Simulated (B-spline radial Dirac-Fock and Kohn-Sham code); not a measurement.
**Electron momentum distribution of Mt³⁶⁺: Compton profiles**

System: meitnerium as Mt³⁶⁺, [Xe] 4f14 5d5 (predicted ground configuration).

These are calculated numbers from a radial B-spline solver; the model is the impulse approximation on configuration-average Dirac-Fock orbitals. pz is in atomic units of momentum; subshell profiles are per electron, for a selection of subshells; open shells are spread over both j values by their weights.

```tsv
pz	J total	J 1s1/2	J 3p1/2	J 4d3/2	J 5d5/2
0	3.398	0.00550	0.0257	0.0443	0.0866
0.45	3.388	0.00550	0.0257	0.0443	0.0866
0.65	3.377	0.00550	0.0257	0.0443	0.0866
0.95	3.353	0.00550	0.0257	0.0443	0.0866
1.4	3.297	0.00550	0.0257	0.0443	0.0865
2	3.185	0.00549	0.0257	0.0443	0.0856
2.9	2.937	0.00549	0.0257	0.0442	0.0803
4.3	2.452	0.00548	0.0255	0.0434	0.0575
6.2	1.911	0.00546	0.0250	0.0395	0.0209
9.1	1.400	0.00542	0.0232	0.0264	0.00711
13	0.8656	0.00535	0.0185	0.00942	0.00477
19	0.4436	0.00519	0.00980	0.00221	0.000795
28	0.1992	0.00485	0.00243	0.00183	0.000562
41	0.08040	0.00425	0.000875	0.000641	0.000188
59	0.03072	0.00335	0.000746	0.000103	2.60e-05
87	0.01092	0.00215	0.000309	8.60e-06	1.72e-06
130	0.003844	0.00105	7.53e-05	< 1e-6	< 1e-6
```

J(0) = 3.398. The 5p3/2 subshell gives the largest part, 13 %.

Mean momentum ⟨p⟩ by subshell (a.u.): 1s1/2 163, 2s1/2 57.5, 2p1/2 73.4, 2p3/2 50.7, 3s1/2 27.2, 3p1/2 32.2, 3p3/2 25.5, 3d3/2 30.6, 3d5/2 28.9, 4s1/2 14.7, 4p1/2 16.6, 4p3/2 14.0, 4d3/2 15.8, 4d5/2 15.2, 4f5/2 17.0, 4f7/2 16.7, 5s1/2 8.48, 5p1/2 9.25, 5p3/2 8.18, 5d3/2 8.88, 5d5/2 8.62.
